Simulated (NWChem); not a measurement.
Molecule: C2H2O3; SMILES O=C1OCO1

```xyz
7

O      0.0000     0.0000     1.7483
C      0.0000     0.0000     0.5734
O      0.0000    -1.0089    -0.3432
C      0.0000     0.0000    -1.3381
O      0.0000     1.0089    -0.3432
H     -0.9151     0.0000    -1.9501
H      0.9151     0.0000    -1.9501
```
Atoms are numbered in this order, from 1.

Results from NWChem. All runs use the structure optimised with PBE0/def2-SVP. Level: PBE/def2-SVP with SMD (1 M gas to 1 M solution), gas-phase geometry.

For solvent acetone:

```
Item                                         Result
-------------------------------------------  ------
solvation free energy (kcal/mol)               -6.2
cavity-dispersion-structure term (kcal/mol)    -0.9
dipole in solution (D)                         4.43
```

Question: How do the values read with solvent water instead?

Answer: The solvation free energy (kcal/mol) is -4.4, the cavity-dispersion-structure term (kcal/mol) is 4.3 and the dipole in solution (D) is 4.77.
